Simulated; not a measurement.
Mn(bpy)Br2 (C10H8Br2MnN2), 23 atoms. Hardware: 2 threads of AMD EPYC 7R13 on a shared host and a share (18 GiB) of an NVIDIA H100 80GB HBM3.

Correlated methods freeze 35 core orbitals; core or outer-core shells of Mn, Br are correlated, in sets that lack core-valence functions. Single mean-field runs in def2-TZVP are fitted with def2-universal-jkfit.

**Question.** How many basis functions does each of these runs have, and roughly what does it cost? PBE-D4/def2-SVP, charge 0 quartet, relaxation, 10 steps; MP2/def2-TZVP, charge 0 sextet, energy, from earlier orbitals; PBE with 15 % exact exchange/def2-SVP, charge 0 quartet, energy, from earlier orbitals; PBE0-D4/def2-TZVP, charge 1 quintet at the geometry of the charge 0 sextet, energy; PBE-D4/def2-SVP, charge 0 sextet, relaxation, 17 steps; PBE-D4/def2-TZVP, charge 1 septet at the geometry of the charge 0 sextet, energy, from earlier orbitals; CAM-B3LYP-D4/def2-TZVP, charge 0 quartet, energy, from earlier orbitals; PBE-D4/def2-TZVP, charge -1 quintet, energy, from earlier orbitals; HF/def2-TZVP, charge 0 quartet, energy, from earlier orbitals; PBE0-D4/def2-TZVP, charge 0 sextet, energy and forces, from earlier orbitals; r2SCAN-D4/def2-TZVP, charge -1 quintet at the geometry of the charge 0 sextet, energy, from earlier orbitals; r2SCAN-D4/def2-TZVP, charge 0 quartet, energy, from earlier orbitals.

**Answer.** Other jobs shared the machine, so times can vary by a factor of up to 3. A dash marks memory too small to be measured apart from the calling script's.

```tsv
run	functions	fitting or Cholesky vectors	wall time	peak host memory (GiB)
PBE-D4/def2-TZVP, charge -1 quintet, energy, from earlier orbitals	561	1844	8 s	1.1
PBE0-D4/def2-TZVP, charge 1 quintet at the geometry of the charge 0 sextet, energy	561	1844	9.6 s	1.2
PBE0-D4/def2-TZVP, charge 0 sextet, energy and forces, from earlier orbitals	561	1844	11 s	1.3
PBE with 15 % exact exchange/def2-SVP, charge 0 quartet, energy, from earlier orbitals	303	3121	11 s	–
PBE-D4/def2-TZVP, charge 1 septet at the geometry of the charge 0 sextet, energy, from earlier orbitals	561	1844	11 s	1.1
MP2/def2-TZVP, charge 0 sextet, energy, from earlier orbitals	561	3862	12 s	1.1
r2SCAN-D4/def2-TZVP, charge 0 quartet, energy, from earlier orbitals	561	1844	15 s	1.2
r2SCAN-D4/def2-TZVP, charge -1 quintet at the geometry of the charge 0 sextet, energy, from earlier orbitals	561	1844	15 s	1.2
HF/def2-TZVP, charge 0 quartet, energy, from earlier orbitals	561	1844	17 s	–
CAM-B3LYP-D4/def2-TZVP, charge 0 quartet, energy, from earlier orbitals	561	1844	19 s	1.1
PBE-D4/def2-SVP, charge 0 quartet, relaxation, 10 steps	303	3505	39 s	–
PBE-D4/def2-SVP, charge 0 sextet, relaxation, 17 steps	303	3505	58 s	–
```
